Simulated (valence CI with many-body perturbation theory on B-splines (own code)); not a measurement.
# E1 transitions of Th75+

Method: relativistic CI+MBPT: five valence electrons over a frozen Dirac-Fock core [Ne], a basis of 11 s, 11 p, 10 d, 8 f, 5 g, 2 h functions for each j, with the one-electron correlation potential Σ1, the two-electron term Σ2, the three-electron term Σ3, Breit, model QED; selected CI, second order for the rest, scaled by the run's own slope (own B-spline code, finite nucleus).

No measured spectrum was set against this ion. As an estimate, large intervals hold to a few tenths of a per cent, small ones and those within an open d or f shell to about a per cent. Among the levels kept, up to 3300 cm⁻¹ of a level comes from second order outside the variational space, and about a tenth of that is noise between levels of different J, which matters for small intervals.

Lines 101 to 150 of 591 in falling wavelength, among levels below 2787.2 eV, chosen from the strongest by gf and those to the six lowest levels. Wavelengths and rates use the calculated energies. Electric multipoles are in the length gauge, E1 and E2 with the static RPA response of the core. Weak lines are less certain than strong ones. Lines between different terms over intervals too small for the method are left out, as are lines whose strength nearly cancels. The highest levels of a list are the least certain.

Levels are named by their leading jj configuration (3d3/2^4 stands for four electrons in 3d with j = 3/2), which in mixed levels can hold well under half, so a name can repeat and another be missing. Letters in brackets count levels of one name in rising energy.

```tsv
λ vac (nm)	Upper	Lower	A (s⁻¹)	S (a.u.)
2.517	(3s^2 3p1/2 3d5/2^2) J=3/2	(3s^2 3p1/2 3p3/2 3d5/2) J=1/2	3.75e+11	1.18e-02
2.499	(3s 3p1/2^2 3p3/2 3d5/2) J=3/2 [a]	(3s 3p1/2^2 3p3/2^2) J=3/2	2.17e+11	6.69e-03
2.499	(3s^2 3p1/2 3p3/2 3d5/2) J=3/2 [a]	(3s^2 3p1/2 3p3/2^2) J=5/2	5.96e+10	1.84e-03
2.495	(3s^2 3p3/2 3d3/2 3d5/2) J=9/2 [a]	(3s^2 3p3/2^2 3d3/2) J=7/2	7.48e+10	5.74e-03
2.489	(3s^2 3p1/2 3d5/2^2) J=9/2	(3s^2 3p1/2 3p3/2 3d5/2) J=7/2 [b]	1.02e+12	7.76e-02
2.489	(3s 3p1/2 3p3/2^2 3d5/2) J=1/2 [a]	(3s 3p1/2 3p3/2^3) J=3/2 [a]	2.85e+11	4.33e-03
2.488	(3s^2 3p1/2 3d5/2^2) J=7/2	(3s^2 3p1/2 3p3/2 3d5/2) J=5/2 [b]	1.13e+12	6.86e-02
2.486	(3s^2 3p1/2 3d5/2^2) J=5/2	(3s^2 3p1/2 3p3/2 3d5/2) J=3/2 [b]	4.09e+11	1.86e-02
2.485	(3s 3p1/2 3p3/2^2 3d5/2) J=7/2 [b]	(3s 3p1/2 3p3/2^3) J=5/2	9.56e+10	5.79e-03
2.482	(3s 3p1/2^2 3d5/2^2) J=7/2	(3s 3p1/2^2 3p3/2 3d5/2) J=5/2 [b]	7.20e+11	4.35e-02
2.477	(3s^2 3p1/2 3p3/2 3d5/2) J=5/2 [a]	(3s^2 3p1/2 3p3/2^2) J=5/2	3.17e+11	1.43e-02
2.475	(3s^2 3p3/2 3d3/2 3d5/2) J=3/2 [a]	(3s^2 3p3/2^2 3d3/2) J=1/2	2.14e+11	6.41e-03
2.472	(3s^2 3p3/2 3d3/2 3d5/2) J=5/2 [b]	(3s^2 3p3/2^2 3d3/2) J=3/2 [a]	1.34e+11	5.98e-03
2.466	(3s^2 3p1/2 3d3/2 3d5/2) J=7/2 [a]	(3s^2 3p1/2 3p3/2 3d3/2) J=7/2	1.66e+11	9.84e-03
2.465	(3s 3p1/2^2 3d5/2^2) J=3/2	(3s 3p1/2^2 3p3/2 3d5/2) J=3/2 [b]	2.64e+11	7.79e-03
2.464	(3s 3p1/2^2 3d3/2 3d5/2) J=3/2 [b]	(3s 3p1/2^2 3p3/2 3d3/2) J=1/2 [b]	2.05e+11	6.05e-03
2.459	(3s^2 3p3/2 3d3/2 3d5/2) J=3/2 [a]	(3s^2 3p3/2^2 3d3/2) J=3/2 [a]	1.93e+11	5.66e-03
2.446	(3s^2 3p1/2 3d3/2 3d5/2) J=5/2 [b]	(3s^2 3p1/2 3p3/2 3d3/2) J=3/2 [b]	6.87e+11	2.97e-02
2.444	(3s 3p1/2^2 3d5/2^2) J=3/2	(3s 3p1/2^2 3p3/2 3d5/2) J=5/2 [b]	1.50e+11	4.32e-03
2.440	(3s^2 3p3/2 3d3/2 3d5/2) J=1/2 [a]	(3s^2 3p3/2^2 3d3/2) J=1/2	3.20e+11	4.59e-03
2.436	(3s 3p1/2^2 3d5/2^2) J=3/2	(3s 3p1/2^2 3p3/2 3d5/2) J=1/2	3.61e+11	1.03e-02
2.435	(3s 3p1/2^2 3d5/2^2) J=9/2	(3s 3p1/2^2 3p3/2 3d5/2) J=7/2 [a]	7.25e+11	5.17e-02
2.434	(3s 3p1/2 3p3/2^2 3d5/2) J=3/2 [b]	(3s 3p1/2 3p3/2^3) J=5/2	4.12e+11	1.17e-02
2.431	(3s 3p1/2^2 3d3/2 3d5/2) J=7/2 [b]	(3s 3p1/2^2 3p3/2 3d3/2) J=5/2 [b]	4.12e+11	2.34e-02
2.431	(3s 3p1/2 3p3/2^2 3d5/2) J=3/2 [c]	(3s 3p1/2 3p3/2^3) J=1/2	2.01e+11	5.70e-03
2.431	(3s^2 3p1/2 3d5/2^2) J=5/2	(3s^2 3p1/2 3p3/2 3d5/2) J=7/2 [b]	2.30e+11	9.78e-03
2.429	(3s^2 3p1/2 3p3/2 3d5/2) J=3/2 [a]	(3s^2 3p1/2 3p3/2^2) J=3/2	4.86e+11	1.38e-02
2.428	(3s 3p1/2^2 3d3/2 3d5/2) J=5/2 [b]	(3s 3p1/2^2 3p3/2 3d3/2) J=3/2 [b]	3.52e+11	1.49e-02
2.428	(3s^2 3p3/2 3d3/2 3d5/2) J=5/2 [b]	(3s^2 3p3/2^2 3d3/2) J=5/2	2.89e+11	1.22e-02
2.428	(3s 3p1/2^2 3d3/2 3d5/2) J=1/2	(3s 3p1/2^2 3p3/2 3d3/2) J=1/2 [b]	5.26e+11	7.43e-03
2.412	(3s^2 3p3/2 3d3/2 3d5/2) J=7/2 [b]	(3s^2 3p3/2^2 3d3/2) J=7/2	5.53e+11	3.07e-02
2.411	(3s 3p1/2 3p3/2^2 3d5/2) J=5/2 [a]	(3s 3p1/2 3p3/2^3) J=3/2 [a]	2.08e+11	8.65e-03
2.409	(3s 3p1/2^2 3p3/2 3d5/2) J=5/2 [a]	(3s 3p1/2^2 3p3/2^2) J=5/2	5.20e+11	2.15e-02
2.409	(3s^2 3p1/2 3p3/2 3d5/2) J=5/2 [a]	(3s^2 3p1/2 3p3/2^2) J=3/2	1.84e+11	7.61e-03
2.407	(3s^2 3p1/2^2 3d5/2) J=5/2	(3s^2 3p1/2^2 3p3/2) J=3/2	7.37e+11	3.04e-02
2.405	(3s^2 3p3/2 3d3/2 3d5/2) J=5/2 [b]	(3s^2 3p3/2^2 3d3/2) J=7/2	1.14e+11	4.72e-03
2.403	(3s 3p1/2 3p3/2^2 3d5/2) J=1/2 [c]	(3s 3p1/2 3p3/2^3) J=3/2 [b]	4.82e+11	6.60e-03
2.402	(3s 3p1/2^2 3d5/2^2) J=7/2	(3s 3p1/2^2 3p3/2 3d5/2) J=7/2 [b]	3.49e+11	1.91e-02
2.398	(3s^2 3p3/2 3d3/2 3d5/2) J=3/2 [b]	(3s^2 3p3/2^2 3d3/2) J=3/2 [b]	7.34e+11	2.00e-02
2.398	(3s^2 3p1/2 3d3/2 3d5/2) J=5/2 [a]	(3s^2 3p1/2 3p3/2 3d3/2) J=3/2 [a]	5.18e+11	2.11e-02
2.396	(3s^2 3p1/2 3p3/2 3d5/2) J=3/2 [b]	(3s^2 3p1/2 3p3/2^2) J=1/2	7.47e+11	2.03e-02
2.394	(3s^2 3p1/2 3d3/2 3d5/2) J=7/2 [a]	(3s^2 3p1/2 3p3/2 3d3/2) J=5/2 [a]	6.23e+11	3.37e-02
2.393	(3s 3p1/2^2 3p3/2 3d5/2) J=1/2	(3s 3p1/2^2 3p3/2^2) J=1/2	7.66e+11	1.04e-02
2.389	(3s^2 3p1/2 3d3/2 3d5/2) J=3/2 [b]	(3s^2 3p1/2 3p3/2 3d3/2) J=3/2 [b]	1.84e+11	4.97e-03
2.387	(3s 3p1/2 3p3/2^2 3d5/2) J=1/2 [c]	(3s 3p1/2 3p3/2^3) J=1/2	5.97e+11	8.01e-03
2.385	(3s^2 3p1/2 3d5/2^2) J=7/2	(3s^2 3p1/2 3p3/2 3d5/2) J=5/2 [a]	8.67e+10	4.65e-03
2.385	(3s^2 3p1/2 3d3/2 3d5/2) J=9/2	(3s^2 3p1/2 3p3/2 3d3/2) J=7/2	7.91e+11	5.30e-02
2.381	(3s 3p1/2^2 3d3/2 3d5/2) J=7/2 [a]	(3s 3p1/2^2 3p3/2 3d3/2) J=5/2 [a]	5.84e+11	3.11e-02
2.380	(3s 3p1/2^2 3d3/2 3d5/2) J=3/2 [b]	(3s 3p1/2^2 3p3/2 3d3/2) J=3/2 [b]	3.92e+11	1.04e-02
2.378	(3s^2 3p1/2 3p3/2 3d5/2) J=1/2	(3s^2 3p1/2 3p3/2^2) J=1/2	1.02e+12	1.35e-02
```

The run behind this took 2.8 min of wall time on one thread of Arm Neoverse V1. The host was shared, so the time is rough.
